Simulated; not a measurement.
Minus the highest occupied eigenvalue as an estimate of the ionisation energy, Pm40+ to Pm59+. The LB94 potential has the -1/r tail that LDA and GGA lack but no energy functional. Method: non-relativistic Kohn-Sham, LB94 model potential, spin-polarised, spherical densities, point nucleus; open shells are filled with parallel spins first (spin-orbit coupling, left out, can overturn this in heavy ions); relativity is left out, which matters for an element this heavy; computed with a radial shooting solver on a logarithmic mesh with Libxc functionals.

species  configuration     HOMO  -e(HOMO) (eV)  <r> (bohr)  IE, NIST (eV)    kind
Pm40+         [Ar] 3d3    3d up         2970.7       0.215           2997  theory
Pm41+         [Ar] 3d2    3d up         3076.8       0.212           3112  theory
Pm42+         [Ar] 3d1    3d up         3183.9       0.210           3219  theory
Pm43+             [Ar]       3p         3480.6       0.241           3519  theory
Pm44+     [Ne] 3s2 3p5  3p down         3575.3       0.240           3613  theory
Pm45+     [Ne] 3s2 3p4  3p down         3670.3       0.238           3718  theory
Pm46+     [Ne] 3s2 3p3    3p up         3781.3       0.237           3816  theory
Pm47+     [Ne] 3s2 3p2    3p up         3878.5       0.235           4056  theory
Pm48+     [Ne] 3s2 3p1    3p up         3976.1       0.234           4166  theory
Pm49+         [Ne] 3s2       3s         4175.1       0.246           4371  theory
Pm50+         [Ne] 3s1    3s up         4273.4       0.245           4476  theory
Pm51+             [Ne]       2p        10011.6      0.0883          10115  theory
Pm52+     [He] 2s2 2p5  2p down        10268.1      0.0877          10378  theory
Pm53+     [He] 2s2 2p4  2p down        10522.9      0.0871          10671  theory
Pm54+     [He] 2s2 2p3    2p up        10844.6      0.0864          10942  theory
Pm55+     [He] 2s2 2p2    2p up        11109.7      0.0858          11819  theory
Pm56+     [He] 2s2 2p1    2p up        11372.9      0.0852          12136  theory
Pm57+         [He] 2s2       2s        11747.8       0.101          12532  theory
Pm58+         [He] 2s1    2s up        11990.0       0.100        12797.3  theory
Pm59+             [He]       1s          49453      0.0248        52144.3  theory

Reference values: NIST Atomic Spectra Database (exp. = measured, semi-emp. = semi-empirical, theory = theoretical value adopted there). Relativity is left out here, which matters for elements this heavy. Open shells are spherical and high-spin; term and fine-structure splittings are not resolved. For the highly charged ions the gap to NIST does not measure LB94 alone. Relativity, which these runs lack, binds the s electron of Pm59+ more strongly by about 2700 eV (Dirac minus Schroedinger energy of a one-electron ion with the same level; inner penetration adds to it), while NIST minus -e(HOMO) is 2691.3 eV. Steps in the NIST column where removal passes from j = l + 1/2 to j = l - 1/2 have no counterpart in these runs.

Time and hardware: 20 timed runs behind this needed 0.03 to 0.16 s of wall time each (median 0.11 s), on one thread (processor not recorded).
